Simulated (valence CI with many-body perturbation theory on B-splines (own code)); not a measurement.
# Forbidden lines of Fl⁷⁴⁺

Computed by configuration interaction combined with many-body perturbation theory (CI+MBPT): four valence electrons over a frozen Dirac-Fock core [Kr], a basis of 9 s, 9 p, 10 d, 8 f, 5 g, 3 h, 1 i functions for each j, with the one-electron correlation potential Σ1, the two-electron term Σ2, the three-electron term Σ3, Breit, model QED; selected CI, second order for the rest (own B-spline code, finite nucleus).

No measured spectrum was set against this ion. As an estimate, large intervals hold to a few tenths of a per cent, small ones and those within an open d or f shell to about a per cent. The list stops below the first excitations out of the core. Only levels of the ground parity were solved; by the run's estimate the other parity begins above the list, which can be wrong where configurations are misplaced. The start configuration was taken from a lighter ion of the sequence.

Lines 1 to 5 of 5 in falling wavelength, among levels below 2098300 cm⁻¹, chosen from the decays that carry over 1 % of a level's rate. Wavelengths and rates use the calculated energies. Electric multipoles are in the length gauge, E1 and E2 with the static RPA response of the core. Weak lines are less certain than strong ones. Lines between different terms over intervals too small for the method are left out, as are lines whose strength nearly cancels. Branching is blank where the lifetime is uncertain.

Levels are named by their leading jj configuration (3d3/2^4 stands for four electrons in 3d with j = 3/2), which in mixed levels can hold well under half, so a name can repeat and another be missing.

```
λ vac (nm)                Upper                Lower  Type   A (s⁻¹)  Branch %
     641.9  (4d3/2^3 4d5/2) J=3  (4d3/2^3 4d5/2) J=2    M1  2.96e+01          
     246.5  (4d3/2^3 4d5/2) J=3  (4d3/2^3 4d5/2) J=4    M1  4.03e+02          
     103.8  (4d3/2^3 4d5/2) J=2  (4d3/2^3 4d5/2) J=1    M1  7.68e+03       4.9
     7.445  (4d3/2^3 4d5/2) J=1        (4d3/2^4) J=0    M1  5.36e+07     100.0
     6.947  (4d3/2^3 4d5/2) J=2        (4d3/2^4) J=0    E2  1.49e+05      95.1
```

Timing: the run behind this needed 61 s of wall time on one thread of Arm Neoverse V2. The host was shared with other jobs.
